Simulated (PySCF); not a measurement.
**Correlation energy of Ra (radium, neutral)**

[Rn] 7s1 7p1, 7s spin antiparallel (an excited configuration). Computed with PySCF 2.14 in aug-cc-pVTZ-X2C (10s9p7d4f, 100 functions), with the spin-free X2C one-electron Hamiltonian (Gaussian nucleus). Frozen: [Rn]; 2 electrons correlated.

Total MP2 correlation energy: -9.33 mhartree.

Same-spin part 0.00 and opposite-spin part -9.33 mhartree; SCS-MP2 scales them by 1/3 and 6/5 to -11.20 mhartree.
